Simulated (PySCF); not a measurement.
Magnetic susceptibility: `CC([SiH2]CN=C)=C`, C₅H₁₁NSi

Geometry:
| atom | x (Å) | y (Å) | z (Å) |
| --- | --- | --- | --- |
| C1 | 2.621 | 1.178 | 0.078 |
| N2 | 1.629 | 0.501 | 0.434 |
| C3 | 1.488 | -0.852 | 0.037 |
| Si4 | 0.074 | -0.979 | -1.266 |
| C5 | -1.500 | -0.217 | -0.556 |
| C6 | -2.578 | -0.939 | -0.278 |
| C7 | -1.464 | 1.260 | -0.302 |
| H8 | 2.674 | 2.215 | 0.376 |
| H9 | 3.455 | 0.788 | -0.518 |
| H10 | 1.197 | -1.428 | 0.917 |
| H11 | 2.416 | -1.279 | -0.374 |
| H12 | -0.109 | -2.402 | -1.575 |
| H13 | 0.503 | -0.243 | -2.464 |
| H14 | -2.616 | -2.001 | -0.456 |
| H15 | -3.471 | -0.499 | 0.140 |
| H16 | -2.380 | 1.605 | 0.174 |
| H17 | -0.614 | 1.500 | 0.333 |
| H18 | -1.334 | 1.796 | -1.242 |

Theory: PySCF 2.14.0, GIAO B3LYP/pcSseg-1 magnetisability, rotational g tensor and spin-rotation constants, non-relativistic, gas phase. Geometry: GFN2-xTB.

Problem. How diamagnetic is it, and how anisotropic?

Solution. Isotropic -1094 × 10⁻³⁰ J/T², or -65.9 × 10⁻⁶ cm³/mol; principal values -1297, -1058, -926 × 10⁻³⁰ J/T², anisotropy 326 × 10⁻³⁰ J/T² (root of half the summed squared differences of the principal values). The susceptibility is in cgs units.

Problem. Split it along the inertial axes a, b, c into diamagnetic and paramagnetic parts about the centre of mass, with the quadrupole moment.

Solution. 
```csv
axis,χ (10⁻⁶ cm³/mol),diamagnetic (10⁻⁶ cm³/mol),paramagnetic (10⁻⁶ cm³/mol),summed x² of all electrons (Å²),quadrupole Θ (D Å)
a,-61.9,-474.5,412.6,210.5,+4.62
b,-63.7,-1025.5,961.9,80.6,-0.90
c,-72.0,-1234.9,1162.9,31.2,-3.72
```
Anisotropies 2χaa − χbb − χcc = +11.9 and 2χbb − χaa − χcc = +6.6 × 10⁻⁶ cm³/mol. Θ is traceless in Buckingham's convention.

Problem. And the rotational g tensor?

Solution. 
```
axis  rotational constant (GHz)        g  nuclear part  electronic part
   a                     3.5661  -0.0542        0.6370          -0.6912
   b                     1.3380  -0.0172        0.5874          -0.6046
   c                     1.0985  -0.0090        0.5911          -0.6001
```
Asymmetric top; isotopes 12C, 1H, 14N, 28Si; no vibrational averaging.

Run time: the PySCF run behind this (18 atoms in its input) needed 68 s (wall time) on one thread of Arm Neoverse N1, with a peak memory of 0.81 GiB. The host was shared, so the time is rough.
